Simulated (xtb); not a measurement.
F4Ti, charge +2, triplet, geometry from GFN2-xTB of the parent state (such geometries of metal compounds can be far from the true shape) (the multiplicity is a formal guess); GFN0-xTB (xtb).

Here is a job for xtb.
```
$ xtb mol.xyz --gfn 0 --chrg 2 --uhf 2 --json

# file mol.xyz
5

Ti    -0.00000000    -0.00000000    -0.00000000
F      1.25633748     0.24806843    -1.23212847
F      1.13924286    -0.58019840     1.23432488
F     -1.27182203    -0.37572621    -1.18294586
F     -1.12375831     0.70785618     1.18074945
```

It wrote (shortened):

```
   ID    Z sym.   atoms
    1   22 Ti     1
    2    9 F      2-5

           -------------------------------------------------
          |                Calculation Setup                |
           -------------------------------------------------

           -------------------------------------------------
          |                 G F N 0 - x T B                 |
           -------------------------------------------------

          ...................................................
          :                      SETUP                      :
          :.................................................:
          :  # basis functions                  26          :
          :  # atomic orbitals                  25          :
          :  # shells                           11          :
          :  # electrons                        30          :
          :  electronic temp.          300.0000000     K    :
          :  accuracy                    1.0000000          :
          :  -> integral cutoff          0.2500000E+02      :
          :  -> integral neglect         0.1000000E-07      :
          ...................................................

         :::::::::::::::::::::::::::::::::::::::::::::::::::::
         ::                     SUMMARY                     ::
         :::::::::::::::::::::::::::::::::::::::::::::::::::::
         :: total energy             -13.338101066197 Eh    ::
         :: gradient norm              0.067900917797 Eh/a0 ::
         :: HOMO-LUMO gap              4.820335372024 eV    ::
         ::.................................................::
         :: H0 energy                -16.385612360296 Eh    ::
         :: repulsion energy           0.039449817965 Eh    ::
         :: electrostat energy         3.008736144332 Eh    ::
         :: -> Gsolv                   0.000000000000 Eh    ::
         ::    -> Gsasa                0.000000000000 Eh    ::
         ::    -> Gshift               0.000000000000 Eh    ::
         :: dispersion energy         -0.000674668198 Eh    ::
         :: short-range corr.          0.000000000000 Eh    ::
         :: add. restraining           0.000000000000 Eh    ::
         :: total charge               2.000000000000 e     ::
         :::::::::::::::::::::::::::::::::::::::::::::::::::::

           -------------------------------------------------
          |                Property Printout                |
[...]
        17                         -0.2653934              -7.2217 (LUMO)
        18                         -0.2513616              -6.8399
        19                         -0.2500479              -6.8042
        20                         -0.2500479              -6.8042
        21                         -0.0699125              -1.9024
        22                          0.3266178               8.8877
        23                          0.6104124              16.6102
        24                          0.6104124              16.6102
        25                          0.6865127              18.6810
      -------------------------------------------------------------
                  HL-Gap            0.1771441 Eh            4.8203 eV
             Fermi-level            0.0000000 Eh            0.0000 eV

     #   Z          covCN         q      C6AA      α(0)
     1  22 Ti       2.655     1.925   184.991    30.206
     2   9 F        0.664     0.019     9.270     3.509
     3   9 F        0.664     0.019     9.270     3.509
     4   9 F        0.664     0.019     9.270     3.509
     5   9 F        0.664     0.019     9.270     3.509

 Mol. C6AA /au·bohr⁶  :        612.906479
 Mol. C8AA /au·bohr⁸  :      37076.601974
 Mol. α(0) /au        :         44.242264

Wiberg/Mayer (AO) data.
largest (>0.10) Wiberg bond orders for each atom

 ---------------------------------------------------------------------------
     #   Z sym  total        # sym  WBO       # sym  WBO       # sym  WBO
 ---------------------------------------------------------------------------
     1  22 Ti   2.370 --     4 F    0.592     5 F    0.592     2 F    0.592
                             3 F    0.592
     2   9 F    0.750 --     1 Ti   0.592
     3   9 F    0.750 --     1 Ti   0.592
     4   9 F    0.750 --     1 Ti   0.592
     5   9 F    0.750 --     1 Ti   0.592
 ---------------------------------------------------------------------------

Topologies differ in total number of bonds
Writing topology from bond orders to xtbtopo.mol

 dipole moment from electron density (au)
     X       Y       Z
  -0.0000   0.0000  -0.0000  total (Debye):    0.000

           -------------------------------------------------
          | TOTAL ENERGY              -13.338101066197 Eh   |
          | GRADIENT NORM               0.067900917797 Eh/α |
          | HOMO-LUMO GAP               4.820335372024 eV   |
           -------------------------------------------------

normal termination of xtb
```
